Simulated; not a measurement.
The actinium ion Ac+, configuration [Rn] 7s2. All-electron calculation, scalar-relativistic Kohn-Sham, BLYP, spin-polarised, spherical densities, finite nucleus; Fermi nuclear charge, rms radius 5.6697 fm. Program: a radial shooting solver on a logarithmic mesh with Libxc functionals.

Normalised radial functions P(r) = r R(r), r in bohr:

r	6s	6p
0.003227	0.1085	0.0116
0.004444	0.1185	0.0191
0.00612	0.1200	0.0308
0.00836	0.1067	0.0480
0.01151	0.0705	0.0728
0.01586	0.0070	0.1041
0.02166	-0.0758	0.1350
0.02983	-0.1560	0.1519
0.04108	-0.1797	0.1279
0.05612	-0.0949	0.0418
0.07728	0.0962	-0.0995
0.1064	0.2514	-0.2059
0.1454	0.1606	-0.1436
0.2002	-0.1800	0.1094
0.2757	-0.3551	0.2968
0.3767	-0.0113	0.1137
0.5188	0.4830	-0.3142
0.7144	0.3411	-0.4143
0.9839	-0.4187	0.0708
1.344	-0.9350	0.6626
1.851	-0.7964	0.8393
2.549	-0.3615	0.5676
3.482	-0.0916	0.2337
4.796	-0.0107	0.0529
6.604	-0.0005	0.0057
9.023	0.0000	0.0002
12.43	0.0000	0.0000

6s: eigenvalue -47.393 eV, 5 radial nodes at r = 0.0163, 0.0666, 0.171, 0.379, 0.835 bohr, <r> = 1.60 bohr, 90 % of the charge inside 2.27 bohr. 6p: eigenvalue -26.789 eV, 4 radial nodes at r = 0.0622, 0.177, 0.411, 0.950 bohr, <r> = 1.96 bohr, 90 % of the charge inside 2.82 bohr.

The calculation behind this took 0.44 s (wall time) on one thread (processor not recorded).
